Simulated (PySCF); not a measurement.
Members of one family of related compounds. Theory: PySCF, TDDFT B3LYP/def2-SVPD, vertical, gas phase, core orbitals frozen in the response. Geometries: PBE0-D3(BJ)/def2-SVP; one conformer of each isolated species. Triplets are in the Tamm–Dancoff approximation.

Question: Rank by computed lowest triplet energy, highest first.
A. `[SiH3]S[SiH]1C[SiH2]C1`
B. `c1ccc([SiH]2C[SiH2]C2)nc1`
C. `FB(F)[SiH]1C[SiH2]C1`
D. `CB(C)[SiH]1C[SiH2]C1`
E. `FC(F)(F)[SiH]1C[SiH2]C1`
F. `C1CCC([SiH]2C[SiH2]C2)C1`
G. `O=C[SiH]1C[SiH2]C1`

Answer: E (6.19 eV), F (5.99 eV), A (5.25 eV), C (4.65 eV), B (3.76 eV), D (3.56 eV), G (2.48 eV).

| SMILES | T1 (eV) | S1 (eV) | LUMO (eV) | HOMO (eV) | f (S1) | S1 mainly |
| --- | --- | --- | --- | --- | --- | --- |
| FC(F)(F)[SiH]1C[SiH2]C1 | 6.19 | 6.39 | -0.46 | -7.96 | 0.000 | H→L (99%) |
| C1CCC([SiH]2C[SiH2]C2)C1 | 5.99 | 6.16 | 0.03 | -7.16 | 0.001 | H→L (98%) |
| [SiH3]S[SiH]1C[SiH2]C1 | 5.25 | 5.52 | -0.57 | -7.05 | 0.010 | H→L (99%) |
| FB(F)[SiH]1C[SiH2]C1 | 4.65 | 5.21 | -1.46 | -7.62 | 0.011 | H→L (99%) |
| c1ccc([SiH]2C[SiH2]C2)nc1 | 3.76 | 4.36 | -1.36 | -6.94 | 0.003 | H→L (95%) |
| CB(C)[SiH]1C[SiH2]C1 | 3.56 | 4.20 | -1.53 | -6.82 | 0.006 | H→L (96%) |
| O=C[SiH]1C[SiH2]C1 | 2.48 | 3.13 | -1.90 | -6.70 | 0.001 | H→L (97%) |

H and L stand for HOMO and LUMO.


Cost: 7 timed runs behind this (TDDFT B3LYP/def2-SVPD; inputs of 14 to 25 atoms) needed 2.5 to 13 min of wall time each (median 4.6 min), on one thread of various Arm Neoverse and Intel Xeon processors. The hosts were shared with other jobs.
